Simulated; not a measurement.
Reactions of ClF₂HSTi (`[F][Ti]([F])([SH])[Cl]`).

Gas-phase electronic energies from the program, PBE0-D4/def2-TZVP geometries. CBS: MP2 limit from def2 TZ/QZ plus the TZ coupled-cluster correction, frozen cores. Functionals use def2-TZVPP. Elements past krypton have def2 core potentials. For Hf, I, Mo, Ti outer-core shells are correlated without core-valence functions, which leaves a few kJ/mol of doubt a bond. Scalar relativity is left out up to krypton. One conformer a species, not always the lowest.

| reaction | CCSD(T)/CBS(def2) (kcal/mol) |
| --- | --- |
| `[F][Ti]([F])([SH])[Cl]` + `CC(=O)O[SiH3]` → `[CH3][Ti]([F])([F])[Cl]` + `O=C(S)O[SiH3]` | 27.5 |
| `[F][Ti]([F])([SH])[Cl]` + `[F][Ti]([F])([Cl])[I]` → `[F][Ti]([SH])([Cl])[Cl]` + `[F][Ti]([F])([F])[I]` | 0.0 |
| `[F][Ti]([F])([SH])[Cl]` + `[OH][Mo](=[S])(=[S])[Cl]` → `[OH][Ti]([F])([SH])[Cl]` + `[F][Mo](=[S])(=[S])[Cl]` | ? |
| `[F][Ti]([F])([SH])[Cl]` + `CC(=O)O` → `[OH][Ti]([F])([F])[SH]` + `CC(=O)Cl` | 14.1 |
| `[F][Ti]([F])([SH])[Cl]` + `FC=C(F)F` → `[F][Ti]([F])([F])[SH]` + `FC(F)=CCl` | -11.5 |
| `[F][Ti]([F])([SH])[Cl]` + `[SH][Hf]([SH])([Cl])[Cl]` → `[F][Ti]([F])([Cl])[Cl]` + `[SH][Hf]([SH])([SH])[Cl]` | 3.4 |
| `[F][Ti]([F])([SH])[Cl]` + `CSBS` → `C[S][Ti]([F])([F])[Cl]` + `SBS` | ? |
| `[F][Ti]([F])([SH])[Cl]` + `N[SiH2]I` → `[F][Ti]([F])([Cl])[I]` + `N[SiH2]S` | ? |
| `[F][Ti]([F])([SH])[Cl]` + `O[SiH]1[SiH2][SiH2]1` → `[OH][Ti]([F])([SH])[Cl]` + `F[SiH]1[SiH2][SiH2]1` | -2.3 |

**Question.** Fill in the missing values. (Best estimate.)

**Answer.** Computed: `[F][Ti]([F])([SH])[Cl]` + `[OH][Mo](=[S])(=[S])[Cl]` → `[OH][Ti]([F])([SH])[Cl]` + `[F][Mo](=[S])(=[S])[Cl]`: +3.9 kcal/mol; `[F][Ti]([F])([SH])[Cl]` + `CSBS` → `C[S][Ti]([F])([F])[Cl]` + `SBS`: -0.8 kcal/mol; `[F][Ti]([F])([SH])[Cl]` + `N[SiH2]I` → `[F][Ti]([F])([Cl])[I]` + `N[SiH2]S`: -2.8 kcal/mol.

Largest T1 diagnostic: 0.026, for `[F][Ti]([SH])([Cl])[Cl]`, so its coupled-cluster energy is less sure.

Wall-clock times of runs on species here (5 to 11 atoms): PBE0-D4/def2-TZVPP single point (26 runs), 1.1 to 17 s each on 2 to 4 threads, plus one NVIDIA H100 GPU for one of the runs; PBE0-D4/def2-TZVP vibrational analysis (24 runs), 40 s to 3.9 min each on 2 to 4 threads, plus one NVIDIA H100 GPU for one of the runs. They ran on various AMD EPYC, Arm Neoverse and Intel Xeon processors (where recorded). Some hosts and some GPUs were shared, and the program was a development build.
